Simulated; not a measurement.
Starting geometry of a relaxation: [disiloxane]+ (intended: bonds 6 H–Si, 2 O–Si), all coordinates scaled by 0.88.

```xyz
9

Si     1.3791    -0.2786     0.0654
O     -0.0068    -0.0906    -0.2129
Si    -1.3796     0.2719    -0.0809
H      1.8502    -0.8399    -0.9904
H      1.8948     0.8799     0.2773
H      1.4696    -1.0314     1.1036
H     -1.8564    -0.3677     0.9273
H     -1.9197    -0.0875    -1.1903
H     -1.4312     1.5437     0.1009
```
Charge +1, spin multiplicity 2.

The numbers are results of PBE0/def2-TZVP, unrestricted, not measurements.

After 11 energy evaluations the energy has fallen by 137.9 kcal/mol and the intended bonds are there. The end point (C2v): first-order saddle, 61i cm⁻¹. The lowest imaginary mode moves mainly O2, H7, H6, H5, H9. The symmetry of the start probably held the run here.
Followed downhill from there, the structure relaxes by a further 0.10 kcal/mol and now the bonds are those of the previous point (now against before: sorted bond angles differing by up to 18°). The end point (Cs): first-order saddle, 66i cm⁻¹. The lowest imaginary mode moves mainly H8, H4, H9, H5, H6.
Pushed off the saddle, the structure relaxes by a further 0.45 kcal/mol and now the bonds are those of the previous point (now against before: another conformation or arrangement). The end point (C2): minimum.

Final geometry:
Bonds (Å): Si1–O2 1.664, Si1–H4 1.477, Si1–H5 1.525, Si1–H6 1.475, O2–Si3 1.663, Si3–H7 1.475, Si3–H8 1.525, Si3–H9 1.478; angles (°): O2–Si1–H4 108.4, O2–Si1–H5 95.5, O2–Si1–H6 110.7, H4–Si1–H5 109.8, H4–Si1–H6 118.7, H5–Si1–H6 111.2, Si1–O2–Si3 163.4, O2–Si3–H7 110.8, O2–Si3–H8 95.5, O2–Si3–H9 108.4, H7–Si3–H8 111.2, H7–Si3–H9 118.7, H8–Si3–H9 109.7.

Another start of this set ends 4.78 kcal/mol lower at this level (bonds 2 H–O, 4 H–Si, 1 O–Si, 1 Si–Si; C1). At the end point <S²> = 0.76. Bonds are judged by distance (1.2 times the sum of covalent radii, 1.32 for bridging hydrogen, 1.5 where pieces are held stiffly; atoms across a flat four-ring of two O, N, S or halogen bridges, and doubly bridged s-block atoms, are not joined).
